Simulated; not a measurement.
Question: These are the eigenvalues of the occupied orbitals of an atom or ion with whole-number occupations (hartree). Method: scalar-relativistic Kohn-Sham, BLYP, spin-polarised, spherical densities, finite nucleus; Fermi nuclear charge, rms radius of each element as measured or else 0.836 A^(1/3) + 0.57 fm; computed with a radial shooting solver on a logarithmic mesh with Libxc functionals.

| orbital | eigenvalue |
|---|---|
| 1s up | -5268.511 |
| 1s down | -5268.108 |
| 2s up | -1233.727 |
| 2s down | -1233.444 |
| 2p up | -1054.398 |
| 2p down | -1054.004 |
| 3s up | -490.7389 |
| 3s down | -489.6165 |
| 3p up | -439.4892 |
| 3p down | -438.3767 |

Which element is it, and in what charge state? The configuration may be excited. Open shells, if any, are filled with parallel spins first.

Answer: Z = 98, californium, charge +82: Cf82+ in [Ne] 3s2 3p4. The list shows which subshells hold electrons but not how many an open one holds; the 1s level, -5268.5 hartree, gives Z - s = 102.6 by -(Z - s)^2/2, which with screening and relativity narrows Z to a few neighbours, and the depths of the outer levels then fix element, charge and occupations together.

Time and hardware: the run behind this took 0.1 s (wall time) on one thread (processor not recorded).
